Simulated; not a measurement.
HClSi, SMILES `[SiH]Cl` (excited triplet) (charge 0, multiplicity 3). This triplet is an excited state, 1.49 eV above the relaxed singlet at the level composite: frozen-core CCSD(T) with HF/cc-pVQZ and the correlation energy extrapolated as X^-3 from cc-pVTZ and cc-pVQZ, plus CCSDT(Q) minus CCSD(T) in cc-pVDZ.

Cartesian coordinates (Å):
```xyz
3

Si    -0.2605     0.5944     0.0000
Cl     1.6299    -0.1917     0.0000
H     -1.3694    -0.4027     0.0000
```
Charge 0, spin multiplicity 3.

Frozen-core energies in 6-31g from the program at a geometry from PBE0-D3(BJ)/def2-TZVP; the HF reference has <S^2> = 2.00 and the T1 diagnostic is 0.014.

```tsv
level	energy (Ha)
HF	-748.88588
MP2	-748.95588
CCSD	-748.97228
CCSD(T)	-748.97386
```

Problem. Estimate the energies of CCSDT, CCSDT(Q) and CCSDTQ, and give each level's difference from CCSDTQ.

Solution. 
```csv
level,energy (Ha),difference from CCSDTQ (mHa)
MP2,-748.95588,18.42
CCSD,-748.97228,2.03
CCSD(T),-748.97386,0.45
CCSDT,-748.97429,0.02
CCSDT(Q),-748.97431,0.00
CCSDTQ,-748.97431,0.00
```
